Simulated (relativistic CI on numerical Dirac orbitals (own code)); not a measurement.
**Level scheme of Cm III**

Method of calculation: Dirac-Coulomb-Breit CI, orbitals from a KLI potential per configuration, model QED (radiative potential, 1s self-energy scaled to tabulated hydrogen-like ionisation energies), valence Slater integrals scaled by 0.85 (own radial code, finite nucleus).

Configuration list (outside the closed core [Rn]): 5f⁸.

The lowest level is 5f⁸ ⁷F6, with 78 % of that term; Hund's rules for 5f⁸ give ⁷F with J = 6, in agreement.

```tsv
No.	Configuration	Term	J	E (cm⁻¹)	%	Next component (%)	Lifetime (s)
1	5f⁸	⁷F	6	0.0	78	18 ⁵G	
2	5f⁸	⁷F	5	3787.6	85	10 ⁵G	4.21e-01
3	5f⁸	⁷F	4	3925.4	60	22 ⁵D	5.98e+03
4	5f⁸	⁷F	3	6104.9	75	16 ⁵D	1.05e+00
5	5f⁸	⁷F	2	6729.9	70	19 ⁵D	3.26e+01
6	5f⁸	⁷F	1	7738.0	76	19 ⁵D	6.05e+00
7	5f⁸	⁷F	0	7994.4	75	20 ⁵D	2.22e+02
8	5f⁸	⁵D	4	13622.8	47	33 ⁷F	3.57e-02
9	5f⁸	³H	6	14696.6	21	13 ⁵G	4.49e-02
10	5f⁸	⁵L	10	17629.9	71	23 ³M	
11	5f⁸	⁵G	4	18030.5	26	21 ⁵H	5.53e-02
12	5f⁸	⁵L	7	18827.6	28	23 ⁵H	3.71e-01
13	5f⁸	⁵H	5	18958.8	32	31 ⁵G	4.72e-02
14	5f⁸	³P	2	19414.7	44	20 ⁷F	2.61e-02
15	5f⁸	⁵G	3	20025.8	47	19 ⁵H	6.27e-02
16	5f⁸	⁵L	9	20200.9	73	12 ⁵K	1.74e+00
17	5f⁸	⁵L	8	20229.4	53	16 ³K	1.18e+01
18	5f⁸	⁵L	6	20437.9	42	20 ³K	5.55e-02
19	5f⁸	⁵G	2	21523.7	74	19 ³F	1.16e-01
20	5f⁸	⁵D	3	23047.5	58	15 ⁷F	2.19e-02
21	5f⁸	⁵H	7	23116.6	41	40 ⁵L	2.18e-01
22	5f⁸	⁵I	6	23483.2	28	25 ⁵H	9.59e-02
23	5f⁸	⁵F	5	23705.5	43	23 ⁵G	3.32e-02
24	5f⁸	³P	0	23745.9	38	32 ¹S	2.28e-02
25	5f⁸	⁵F	4	24813.3	40	20 ⁵G	9.64e-02
26	5f⁸	³H	5	24833.6	23	21 ⁵G	
27	5f⁸	⁵I	8	25659.3	53	29 ⁵L	
28	5f⁸	⁵I	7	25869.9	37	27 ³I	
29	5f⁸	⁵I	4	26350.2	40	35 ⁵G	
30	5f⁸	⁵F	1	26387.6	24	23 ⁵D	
31	5f⁸	⁵F	2	27408.0	41	23 ⁵D	
32	5f⁸	⁵H	4	27518.1	43	24 ³H	
33	5f⁸	⁵D	3	27585.1	36	33 ⁵F	
34	5f⁸	⁵H	3	27855.3	55	23 ⁵G	
35	5f⁸	³O	10	27865.6	32	23 ¹N	
36	5f⁸	⁵H	6	28232.0	36	30 ⁵G	
37	5f⁸	⁵I	5	28257.8	25	23 ⁵K	
38	5f⁸	⁵K	9	28262.2	59	18 ³L	
39	5f⁸	⁵D	2	28563.6	31	22 ⁵F	
40	5f⁸	⁵I	6	28813.8	24	23 ⁵G	
41	5f⁸	⁵F	1	29246.0	52	22 ⁵D	
42	5f⁸	⁵K	8	29247.0	54	24 ³K	
43	5f⁸	⁵G	5	29720.0	29	25 ³G	
44	5f⁸	⁵D	3	29918.0	36	23 ³D	
45	5f⁸	⁵G	6	30039.9	25	25 ³I
```

Energies count from the lowest computed level; lifetimes are radiative, by E1, M1, E2, M2 decay to levels of this space only; some are left blank where a channel outside the calculation adds to the decay or the decay crosses a small, uncertain gap.

The mean weight of the leading LS term, summed over parents, in these 45 levels is 46 %, and that of the leading jj configuration (from the same eigenvectors) 51 %.

One configuration and one scale for all Slater integrals: terms of lower spin can come out thousands of cm⁻¹ low, and their order can be wrong.

LS names give the leading component of a level, which can be under half, so a name can repeat, a term be missing and a line seem to break the LS rules.

The calculation behind this took 0.41 s of wall time on one thread (processor not recorded).
